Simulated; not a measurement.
Saddle point of C3H16GaNSi2, singlet (C₃H₉Ga ([CH3][Ga]([CH3])[CH3]) + Si₂NH₇ ([SiH3][NH][SiH3]) → C₂H₁₂GaNSi₂ ([CH3][Ga]([CH3])[N]([SiH3])[SiH3]) + CH₄; bonds formed: C2–H5; dative contacts that become bonds: Ga1–N6; bonds broken: Ga1–C2, H5–N6), PBE0-D4/def2-TZVP structure:

Ga1  (-0.653, -0.744, -0.147)
C2  (1.374, -1.610, 0.021)
C3  (-1.242, -0.857, -2.020)
C4  (-1.667, -1.174, 1.482)
H5  (1.091, -0.201, 0.114)
N6  (0.513, 0.973, 0.151)
Si7  (0.829, 1.939, -1.258)
Si8  (0.465, 1.668, 1.742)
H9  (1.894, -1.695, 0.978)
H10  (0.859, -2.570, -0.123)
H11  (2.102, -1.541, -0.791)
H12  (-0.396, -0.903, -2.707)
H13  (-1.852, 0.009, -2.290)
H14  (-1.853, -1.750, -2.168)
H15  (-2.248, -2.088, 1.332)
H16  (-2.370, -0.374, 1.727)
H17  (-1.011, -1.324, 2.340)
H18  (-0.414, 2.557, -1.797)
H19  (1.414, 1.065, -2.309)
H20  (1.792, 3.029, -0.940)
H21  (-0.885, 2.198, 2.075)
H22  (0.813, 0.611, 2.729)
H23  (1.446, 2.782, 1.856)
(Å)

Energies are electronic, without zero-point energy. Barriers and step energies count from the start structure reached by relaxing down the imaginary mode; all methods use the PBE0-D4 structures, on which another method's saddle can fall below an end. Program: an electronic-structure code. Basis: def2-TZVPP, with def2-QZVPP for the basis limit. Cores are frozen in the correlated methods. Filled d shells of the heavier atoms are correlated. The def2 sets are not built for correlating such inner shells, so the correlated values are less sure here. B3LYP uses VWN-RPA correlation. Extrapolation: Hartree–Fock as exp(−7.88 √X), correlation as X^−2.97.

```tsv
method	barrier (kcal/mol)	step energy (kcal/mol)
SPW92	16.34	-7.88
PBE-D4	?	-11.40
BLYP-D4	23.46	-12.99
r2SCAN-D4	21.77	-12.28
B97M-V	24.57	-14.79
PBE0-D4	23.25	-11.28
B3LYP-D4	25.59	-12.88
r2SCAN0-D4	24.14	-11.97
BHLYP-D4	29.31	-13.07
CAM-B3LYP-D4	?	-12.50
wB97X-V	27.02	-12.00
wB97M-V	26.88	-11.31
B2PLYP	?	-13.50
PBE-QIDH	24.86	-11.61
RPA on PBE	26.64	-11.36
HF	36.95	-17.02
MP2	24.30	-11.83
CCSD	28.70	-11.85
CCSD(T)	26.50	-11.43
```

Question: Fill in the withheld barriers. (Judge from chemistry; the value comes from the calculation.)

Answer: Computed: B2PLYP 25.86; PBE-D4 20.31; CAM-B3LYP-D4 26.80 kcal/mol. Each is the energy of the saddle less that of the start structure, by the same method.

For comparison, the barrier by CCSD(T) at an estimated basis limit (MP2 extrapolated from triple and quadruple zeta, plus CCSD(T) − MP2 in triple zeta) is 25.90 kcal/mol.

No T1 diagnostic of these runs exceeds 0.012. The start structure is not quite a true minimum (one mode of 32i cm⁻¹).

The step is the kind of exchange with an N–H group that builds nitride films in atomic layer and chemical vapour deposition. Here a small cluster stands in for the surface site.

Labels in which every atom is bracketed show which atoms are joined, not bond orders.

For scale, one of the runs: CCSD(T)/def2-TZVPP, 480 basis functions, launched by `dft run in.yaml --threads 4 --pin off --events-out ev --progress --plain --max-ram 66560MiB --backend cuda --devices 0, --max-vram 37GiB`. Time: 39 s of wall clock on 4 CPU threads of an AMD EPYC 7R13 and a share of one NVIDIA H100; the host was shared. Peak host memory: 1.2 GiB.
